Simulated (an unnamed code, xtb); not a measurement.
Ranking isomers of CH5Cl2Si2+

9 gas-phase structures of CH5Cl2Si2+, found in a search over its isomers (lower ones may exist). Each was relaxed with GFN2-xTB; where two conformers were screened, the lower at r2SCAN-D4/def2-SVP is listed:

A. a singlet given by its coordinates
B. `[SiH3]C[Si+](Cl)Cl`, a singlet
C. a singlet given by its coordinates
D. `Cl[SiH+]C[SiH2]Cl`, a singlet
E. `C[Si]([SiH2+])(Cl)Cl`, a singlet
F. `C[Si+](Cl)[SiH2]Cl`, a singlet
G. `C[SiH2][Si+](Cl)Cl`, a singlet
H. `C[Si@H](Cl)[SiH+]Cl`, a singlet
I. `C[SiH+][SiH](Cl)Cl`, a singlet

C (Å):

```xyz
10

C    -2.2872   -0.2145    1.3749
Cl   -1.5252    1.9227   -1.0603
Cl    0.5023   -0.2468    0.6785
Si   -1.0289   -1.6698    1.3523
Si   -1.2532    1.2806    0.7719
H    -3.1496   -0.4046    0.7338
H    -2.7101   -0.0572    2.3679
H    -0.5471   -2.1329    2.6432
H    -1.1551   -2.6173    0.2562
H    -0.7312    2.1720    1.7890
```

Close contacts (Å): C1–Si4 1.92, C1–Si5 1.92, Cl2–Si5 1.96, Cl3–Si4 2.20, Cl3–Si5 2.33, C1–H6 1.09, C1–H7 1.09, Si4–H8 1.45, Si4–H9 1.45, Si5–H10 1.45.

A (Å):

```xyz
10

C    -0.0774   -1.5460    0.9575
Cl    0.6767    1.0615   -0.7363
Cl    1.9827    1.0915   -3.6841
Si    1.2102   -0.3102   -2.5355
Si   -0.2968    0.3179    1.1102
H     0.5291    1.0232    2.0812
H    -0.5590   -2.0601    1.7856
H    -1.6350    0.8522    0.9001
H    -0.5127   -1.9345    0.0372
H     0.9732   -1.8340    0.9718
```

Close contacts (Å): C1–Si5 1.88, Cl2–Si4 2.32, Cl2–Si5 2.22, Cl3–Si4 1.97, C1–H7 1.09, C1–H9 1.09, C1–H10 1.09, Si5–H6 1.46, Si5–H8 1.46.

Task: Which do you expect lowest at r2SCAN-D4/def2-SVP, and how would the others follow?

Result: Calculated order at r2SCAN-D4/def2-SVP: C (0.000), G (0.448), B (0.549), F (0.597), D (0.640), H (0.842), I (0.909), A (0.920), E (1.117) eV. Less than 1 kcal/mol parts F and D; I and A, so the order within those pairs means little.

Energies above the lowest of each column, in eV; the last columns are at B3LYP/6-31G* geometries and were run for some of them only (a dash: not run or not comparable):

| structure | GFN2-xTB | HF/STO-3G | r2SCAN-D4/def2-SVP | B3LYP/6-31G* | CCSD(T)/def2-SVP + ΔMP2/def2-TZVPP |
| --- | --- | --- | --- | --- | --- |
| C | 0.000 | 0.000 | 0.000 | 0.000 | 0.000 |
| G | 0.227 | 0.933 | 0.448 | 0.330 | 0.604 |
| B | 0.354 | 1.632 | 0.549 | 0.564 | – |
| F | 0.064 | 0.847 | 0.597 | 0.390 | – |
| D | 0.058 | 1.321 | 0.640 | – | – |
| H | 0.256 | 1.134 | 0.842 | – | – |
| I | 0.329 | 1.120 | 0.909 | – | – |
| A | 0.469 | 0.286 | 0.920 | – | – |
| E | 0.717 | 1.314 | 1.117 | – | – |

Every level run on C puts it lowest or level with the lowest. Some further structures that were screened fall inside this span and aren't listed. Flexible structures stand in one conformer each, not always the lowest. Frequencies (B3LYP/6-31G*) were run for C, G alone. ΔMP2 is the change of the MP2 energy from the smaller to the larger basis.

Over these structures GFN2-xTB departs from r2SCAN-D4/def2-SVP by 0.170 eV on average once a common shift is removed. The r2SCAN-D4/def2-SVP energy: about 1.1 s on a shared host (unnamed code, xtb 6.7.1 (Pople sets with spherical d functions)).

Hardware used for the timed runs behind this: 2 threads of Intel Xeon 6975P-C (Granite Rapids). The machines were shared with other jobs. The unnamed code was a development build.
